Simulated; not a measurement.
PBE against PBE0 for ClH5OSi2, multiplicity 1. Each level is taken at its own relaxed geometries (where no basis is named, def2-TZVP; correlated levels with the program's default frozen cores; DFT functionals carry a dispersion term only where D3 is named).

The structure compared is the lowest at PBE0 among those that both levels reach and that pass the checks made (modes over 15 cm⁻¹, clear bonding, no singlet with degenerate open orbitals and, where defined, T1 under 0.022 for singlets or 0.03 for open shells and <S²> within 0.1 of the pure value). Its geometry at PBE0:

```xyz
9

O     -0.0840    -0.4277    -0.3085
Si    -1.5223     0.2980    -0.1528
Cl    -1.3050     2.3391    -0.1940
Si     1.5026    -0.4958     0.1100
H     -2.3747    -0.0896    -1.2940
H     -2.1363    -0.0468     1.1480
H      2.0709    -1.7280    -0.4860
H      1.6340    -0.5455     1.5887
H      2.2147     0.6963    -0.4114
```
Charge 0, spin multiplicity 1.

```
quantity                                                         PBE   PBE0    MP2  PBE − PBE0
-------------------------------------------------------------  -----  -----  -----  ----------
O[Si@@H]([SiH3])Cl (C1) above [SiH3]O[SiH2]Cl (C1) (kcal/mol)   20.0   22.5   29.5        -2.5
O[SiH2][SiH2]Cl (C1) above [SiH3]O[SiH2]Cl (C1) (kcal/mol)      25.8   27.9   35.0        -2.1
mean Cl–Si bond (Å)                                            2.069  2.053  2.055      +0.016
mean O–Si bond (Å)                                             1.649  1.630  1.639      +0.019
mean Si–H bond (Å)                                             1.491  1.481  1.473      +0.010
highest mode (cm⁻¹)                                             2211   2275   2343         -64
harmonic zero-point energy (kcal/mol)                          29.80  30.80  31.65       -1.00
```

Energy differences are electronic, without zero-point terms. The ab initio and DFT runs are restricted. MP2 started from a stationary point reached with PBE0/def2-TZVP. Only some starts were tried; other isomers or loose complexes may lie lower. Modes are matched by rank, not by symmetry. 

PBE0 is itself an approximate functional, so these are differences between two approximations. Differences are taken before rounding.
Bonds are judged by distance (1.2 times the sum of covalent radii, 1.32 for bridging hydrogen, 1.5 where pieces are held stiffly; atoms across a flat four-ring of two O, N, S or halogen bridges, and doubly bridged s-block atoms, are not joined).
